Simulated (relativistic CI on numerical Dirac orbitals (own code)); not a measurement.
# Radial parameters of Am90+

Computed by Dirac-Coulomb-Breit CI, orbitals from a KLI potential per configuration, model QED, unscaled Slater integrals (own radial code, finite nucleus).

Slater integrals F^k, G^k are unscaled and averaged over j, outside the closed core 1s2; ζ comes from projecting the Hamiltonian with its Breit term on Σ l·s of the shell.

- 2s2.2p: ζ(2p) = 2.582e+07 cm⁻¹; <r>(2p) = 0.04825, <r^2>(2p) = 0.00288 (bohr units).
- 2s.2p2: F^2(2p,2p) = 1.8967e+06, G^1(2s,2p) = 2.1093e+06, ζ(2p) = 2.5798e+07 cm⁻¹; <r>(2s) = 0.05209, <r^2>(2s) = 0.003276, <r>(2p) = 0.04827, <r^2>(2p) = 0.002882 (bohr units).
- 2p3: F^2(2p,2p) = 1.8953e+06, ζ(2p) = 2.5775e+07 cm⁻¹; <r>(2p) = 0.0483, <r^2>(2p) = 0.002886 (bohr units).

Averages of the first 10 configurations, taken without configuration mixing, which lowers the lowest level and can move excited configurations by several eV; other configurations of the list can lie among them:

| Configuration | Parity | States | Average energy above the lowest level (eV) |
| --- | --- | --- | --- |
| 2s2.2p | odd | 6 | 3204.0 |
| 2s.2p2 | even | 30 | 6787.8 |
| 2p3 | odd | 20 | 10460.2 |
| 2s2.3s | even | 2 | 19608.5 |
| 2s2.3p | odd | 6 | 20688.1 |
| 2p2.3s | even | 30 | 26782.0 |
| 2s2.3d | even | 10 | 21436.7 |
| 2p2.3p | odd | 90 | 27841.1 |
| 2p2.3d | even | 150 | 28591.4 |
| 2s.2p.3s | odd | 24 | 23150.8 |

Time and hardware: the calculation behind this took 0.6 s on one thread (processor not recorded).
